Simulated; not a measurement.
Values are calculated unless marked as measured or tabulated.
The meitnerium anion Mt- inside a hard spherical wall (all orbitals vanish at R), configuration held at [Rn] 5f14 6d8 7s2 and not refilled when levels cross. Code: a radial shooting solver on a logarithmic mesh with Libxc functionals. Model: scalar-relativistic Kohn-Sham, PBEsol, spin-polarised, spherical densities, finite nucleus; open shells are filled with parallel spins first (spin-orbit coupling, left out, can overturn this in heavy ions); Fermi nuclear charge, rms radius 6.02 fm (estimated from 0.836 A^(1/3) + 0.57 fm). Eigenvalues in eV for spin up, with the zero of energy where the potential of the charges vanishes at infinity; a dash marks a level that is unbound or too diffuse for the functional's potential to be trusted. A positive occupied level is held by the wall or, in an anion where self-interaction has pushed it up, behind a barrier. The pressure on the wall is -dE/dV.

| R (bohr) | E (hartree) | kinetic (hartree) | e(6p) | e(5f) | e(7s) | e(6d) | e(7p, empty) | e(7d, empty) | pressure (GPa) |
|---|---|---|---|---|---|---|---|---|---|
| 20 | -43579.7056 | 56356.067 | -43.023 | -41.963 | -1.667 | 1.085 | 2.510 | 2.907 | 0.000278 |
| 15 | -43579.7054 | 56356.064 | -42.923 | -41.866 | -1.587 | 1.177 | 3.190 | 4.127 | 0.000905 |
| 12 | -43579.7048 | 56356.065 | -42.835 | -41.778 | -1.521 | 1.256 | 3.716 | 5.494 | 0.00597 |
| 10 | -43579.7033 | 56356.072 | -42.691 | -41.634 | -1.413 | 1.385 | 4.231 | 7.068 | 0.0353 |
| 4 | -43578.9150 | 56359.802 | -32.412 | -30.629 | 8.595 | 10.800 | 22.162 | 43.201 | 158 |
| 3 | -43576.1715 | 56371.094 | -18.681 | -14.793 | 29.848 | 26.057 | 55.344 | 92.764 | 1530 |
| 2.5 | -43571.0039 | 56391.919 | -3.188 | 2.993 | 61.952 | 45.863 | 101.62 | 153.84 | 6360 |
| 1.5 | -43482.2463 | 56717.264 | 151.17 | 133.14 | 420.46 | 249.58 | 542.48 | 661.55 | 306000 |

Cost: 8 timed runs behind this took 0.35 to 0.57 s of wall time each (median 0.4 s), on one thread (processor not recorded).
